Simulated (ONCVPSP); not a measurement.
## Logarithmic derivatives: Rh (Z = 45), ONCV

```json
{
 "Element": "rhodium",
 "Generator": "ONCVPSP 4.0.1",
 "Type": "optimised norm-conserving Vanderbilt (ONCV)",
 "Functional": "PBE",
 "Relativity": "scalar-relativistic",
 "Frozen core": "[Kr]",
 "Valence charge": "9",
 "Reference configuration": "4d8 5s1",
 "Partial waves": "5s: rc 2.30 bohr, ncon 5, nbas 8, qcut 3.4 1/bohr, 3 projectors, debl 3.4 Ha; p scattering state at 0.19 Ha: rc 2.50 bohr, ncon 4, nbas 9, qcut 3.8 1/bohr, 2 projectors, debl 2.5 Ha; 4d: rc 1.60 bohr, ncon 4, nbas 9, qcut 10.9 1/bohr, local",
 "Local potential": "the d channel",
 "Core correction": "Teter function, fcfact 1.75, rcfact 1.8"
}
```

The phase is arctan(r·R′/R) of the radial function R(r), unwrapped; energies in Ha, scanned from -2 to 5 Ha. A pole is an energy at which the radial function vanishes at the test radius. The pseudo phase is shifted by a multiple of π to meet the all-electron one at the reference energy, and phase errors are pseudo minus all-electron; the curves can meet again beyond the range given. Levels narrower than the energy grid can be missing from the lists of poles.

**Question.** For each channel, where are the poles, and over which energies does the pseudopotential scatter like the atom?

**Answer.**

```
channel  radius (bohr)  reference energy (Ha)  poles, all-electron  poles, pseudo  unbroken range about the reference energy with phases within 0.05 rad  phase error 1 Ha above the reference energy (rad)
      s           2.34                  -0.16                 1.70           1.70                                                        the whole range                                             +0.000
      p           2.54                   0.19          -1.83, 1.82     1.02, 1.82                                                            -1.5 to 1.0                                             -3.125
      d           1.62                  -0.22                 1.06           1.05                                                              below 3.7                                             -0.001
```

Note: ghosts flagged at negative energy: s at -62.2 eV; GHOST(+) flagged for p at 28.8 eV, s at 381.6 eV. A true bound ghost makes a file unfit for plane-wave use.

Phases in the s channel:

| E (Ha) | all-electron | pseudo |
| --- | --- | --- |
| -1.98 | 1.261 | 1.283 |
| -1.80 | 1.234 | 1.245 |
| -1.62 | 1.200 | 1.207 |
| -1.44 | 1.158 | 1.163 |
| -1.26 | 1.102 | 1.106 |
| -1.08 | 1.026 | 1.029 |
| -0.90 | 0.916 | 0.918 |
| -0.72 | 0.747 | 0.749 |
| -0.54 | 0.475 | 0.476 |
| -0.36 | 0.057 | 0.058 |
| -0.18 | -0.429 | -0.429 |
| 0.00 | -0.809 | -0.808 |
| 0.18 | -1.049 | -1.049 |
| 0.36 | -1.200 | -1.200 |
| 0.54 | -1.300 | -1.300 |
| 0.72 | -1.372 | -1.372 |
| 0.90 | -1.426 | -1.425 |
| 1.08 | -1.468 | -1.468 |
| 1.26 | -1.503 | -1.503 |
| 1.44 | -1.533 | -1.533 |
| 1.62 | -1.560 | -1.560 |
| 1.80 | -1.585 | -1.585 |
| 1.98 | -1.608 | -1.608 |
| 2.16 | -1.632 | -1.632 |
| 2.34 | -1.656 | -1.656 |
| 2.52 | -1.682 | -1.682 |
| 2.70 | -1.711 | -1.711 |
| 2.88 | -1.744 | -1.744 |
| 3.06 | -1.786 | -1.786 |
| 3.24 | -1.839 | -1.839 |
| 3.42 | -1.915 | -1.915 |
| 3.60 | -2.029 | -2.029 |
| 3.78 | -2.223 | -2.223 |
| 3.96 | -2.588 | -2.587 |
| 4.14 | -3.204 | -3.203 |
| 4.32 | -3.781 | -3.781 |
| 4.50 | -4.105 | -4.105 |
| 4.68 | -4.279 | -4.279 |
| 4.86 | -4.382 | -4.382 |

Time and hardware: the ONCVPSP run behind this took 3.4 s on one thread (processor not recorded).
